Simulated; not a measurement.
Results of a calculation; reference values are marked as such.
All-electron atom: Po5+ in [Xe] 4f14 5d10 6p1 (not the ground configuration). Code: a radial shooting solver on a logarithmic mesh with Libxc functionals. Model: scalar-relativistic Kohn-Sham, r2SCAN, spin-polarised, spherical densities, finite nucleus; open shells are filled with parallel spins first (spin-orbit coupling, left out, can overturn this in heavy ions); meta-GGA in the generalised Kohn-Sham scheme; Fermi nuclear charge, rms radius 5.5628 fm.

Normalised radial functions P(r) = r R(r), r in bohr:

r            6p up
0.0009328   0.0012
0.001448    0.0025
0.002267    0.0052
0.00352     0.0105
0.005509    0.0211
0.008554    0.0404
0.01339     0.0726
0.02096     0.1144
0.03254     0.1398
0.05093     0.0902
0.07908    -0.0694
0.1238     -0.1948
0.1922      0.0013
0.3008      0.2790
0.4708     -0.0527
0.731      -0.4346
1.144       0.0986
1.777       0.7755
2.781       0.5808
4.317       0.1127
6.758       0.0034

6p up: eigenvalue -51.015 eV, 4 radial nodes at r = 0.0671, 0.192, 0.452, 1.09 bohr, <r> = 2.17 bohr, 90 % of the charge inside 3.06 bohr.

Timing: the calculation behind this took 0.41 s on one thread (processor not recorded).
